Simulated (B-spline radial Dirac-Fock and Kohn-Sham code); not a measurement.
Binding energies of Am⁺

System: Am⁺, [Rn] 5f7 6d1 (an excited configuration); nuclear rms radius 5.9048 fm (A = 243).

Calculated with a radial B-spline solver, using Dirac-Fock (average of configuration) total-energy differences with a finite nucleus, the Breit interaction including its frequency dependence, and self-energy and vacuum-polarisation corrections. Correlation energy is missing from these numbers. Energies are counted from the vacuum level.

All terms are in eV, carry their sign (relaxation lowers the binding energy) and add up to the binding energy; ⟨r⟩ is the mean radius of the orbital in the initial state.

```
subshell  −ε (Koopmans)  relaxation    Gaunt  retardation  self-energy  vacuum polarisation  binding energy  ⟨r⟩ (bohr)
      1s       125912.9     -110.01  -594.81        57.75      -389.38               101.90        124978.3       0.013
      2s        24004.9      -66.99   -73.54         5.78       -65.09                16.51         23821.6       0.054
   2p1/2        23148.7      -73.03  -123.71        11.50        -6.75                 2.18         22958.9       0.043
   2p3/2        18649.5      -66.32   -77.05        18.69        -6.04                -0.48         18518.3       0.054
      3s         6212.9      -39.36   -14.76         1.18       -15.31                 3.89          6148.5       0.140
   3p1/2         5823.2      -41.05   -24.75         1.86        -2.00                 0.57          5757.8       0.131
   3p3/2         4767.5      -37.32   -14.91         3.82        -1.63                -0.15          4717.3       0.150
   3d3/2         4157.9      -41.16   -11.05         1.10         0.93                -0.17          4107.6       0.130
   3d5/2         3949.2      -39.96    -7.77         1.20         0.40                -0.15          3902.9       0.135
      4s         1662.4      -19.89    -3.45         0.28        -4.13                 1.06          1636.3       0.304
   4p1/2         1483.7      -20.09    -5.89         0.42        -0.47                 0.15          1457.9       0.302
   4p3/2         1200.6      -18.12    -3.19         0.93        -0.38                -0.05          1179.8       0.337
   4d3/2          916.5      -18.46    -1.86         0.15         0.27                -0.05           896.5       0.333
   4d5/2          864.6      -17.89    -1.07         0.18         0.14                -0.05           845.9       0.344
   4f5/2          489.9      -18.87     0.03        -0.10         0.24                -0.04           471.2       0.331
   4f7/2          476.2      -18.55     0.39        -0.09         0.19                -0.04           458.1       0.336
      5s          392.1       -9.35    -0.78         0.06        -1.05                 0.27           381.3       0.631
   5p1/2          318.7       -8.99    -1.29         0.08        -0.10                 0.03           308.5       0.654
   5p3/2          249.6       -7.86    -0.62         0.21        -0.07                -0.02           241.3       0.730
   5d3/2          139.0       -6.90    -0.23         0.01         0.07                -0.01           132.0       0.813
   5d5/2          128.4       -6.54    -0.07         0.02         0.04                -0.01           121.9       0.840
      5f          13.41       -3.41     0.10        -0.02         0.03                 0.00           10.11       1.346
      6s          66.10       -2.55    -0.15         0.01        -0.21                 0.05           63.25       1.417
   6p1/2          42.77       -2.14    -0.21         0.01        -0.02                 0.01           40.42       1.572
   6p3/2          31.09       -1.52    -0.08         0.03        -0.01                 0.00           29.51       1.825
      6d           8.73       -0.18     0.00         0.00         0.00                 0.00            8.55       3.337
```

For the deepest level, K (1s), the Breit terms make up -0.430 % of the binding energy, QED -0.230 % and orbital relaxation -0.088 %.
